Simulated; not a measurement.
Consider the redistribution: `[SiH3][S][GeH3]` + `BSC(O)O` → `O[SiH2][S][GeH3]` + `BSCO`.

Gas-phase electronic energies from the program, PBE0-D4/def2-TZVP geometries. CCSD(T)/CBS adds triple-zeta CCSD(T) − MP2 to the extrapolated MP2 energy (def2 sets, frozen cores). Functionals use def2-TZVPP. For Ge outer-core shells are correlated without core-valence functions, which leaves a few kJ/mol of doubt a bond. Scalar relativity is left out up to krypton. Each species was taken in one conformer, which may not be the lowest.

`[SiH3][S][GeH3]`:

```xyz
9

Si   -0.022    1.590   -0.404
S    -1.450    0.014   -0.264
Ge   -0.071   -1.606    0.391
H     0.632    1.836    0.907
H    -0.769    2.798   -0.831
H     1.033    1.269   -1.401
H    -0.948   -2.852    0.559
H     0.589   -1.215    1.723
H     1.007   -1.833   -0.680
```

`BSC(O)O`:

```xyz
10

B     0.330    0.220    1.976
S     0.640   -0.835    0.612
C    -0.087    0.109   -0.833
O    -1.101   -0.642   -1.411
O     0.847    0.384   -1.788
H    -0.230    1.264    1.820
H     0.695   -0.156    3.046
H    -0.432    1.061   -0.419
H    -1.679   -0.979   -0.720
H     1.017   -0.426   -2.284
```

`O[SiH2][S][GeH3]`:

Cartesian coordinates in Å:
```
O -1.636 1.635 0.726
Si -0.023 1.330 0.686
S 0.665 0.681 -1.225
Ge 0.580 -1.514 -0.859
H -2.227 0.962 0.385
H 0.345 0.280 1.674
H 0.626 2.619 1.000
H 0.750 -2.176 -2.232
H 1.705 -1.933 0.098
H -0.785 -1.883 -0.252
```

`BSCO`:

Z-matrix (Å, degrees):
```
C
S 1 1.834
O 1 1.389 2 113.0
H 1 1.090 2 106.8 3 -117.3
H 1 1.094 2 106.9 3 125.4
B 2 1.754 1 103.7 3 -104.3
H 3 0.962 1 108.7 2 64.4
H 6 1.195 2 120.5 1 -1.2
H 6 1.192 2 117.0 1 178.8
```

CCSD(T)/CBS gives -150.7 kJ/mol.

Task: Another level gave -133.5 kJ/mol. Which?
A. CCSD(T)/def2-TZVPP
B. MP2/def2-TZVPP
C. ωB97X-V/def2-TZVPP
D. PBE/def2-TZVPP

Result: D. PBE -133.5, ωB97X-V -142.1, MP2/def2-TZVPP -154.2, CCSD(T)/def2-TZVPP -146.3 kJ/mol.

Largest T1 diagnostic among the species: 0.014.

From PBE to PBE0 (25 % exact exchange), in def2-TZVPP and without D4, ΔE moves by −5.2 kJ/mol.

CCSD(T)/CBS has its own doubt, a few kJ/mol and more with outer-core shells, so smaller differences from it don't rank the levels.

Wall times of runs on species here (9 to 10 atoms): PBE0-D4/def2-TZVPP single point (4 runs), 1.2 to 4 s each on 2 to 4 threads; wB97X-V/def2-TZVPP single point (4 runs), 3 to 11 s each on 2 to 4 threads; PBE0-D4/def2-TZVP relaxation (4 runs), 22 s to 1.8 min each on 2 to 4 threads; CCSD(T)/def2-TZVPP single point (4 runs), 47 s to 2 min each on 2 to 4 threads; PBE0-D4/def2-TZVP vibrational analysis (2 runs), 2 to 2.2 min each on 2 threads. They ran on AMD EPYC 9R45 or Arm Neoverse V1 (where recorded). Some hosts were shared with other jobs. The program was a development build.
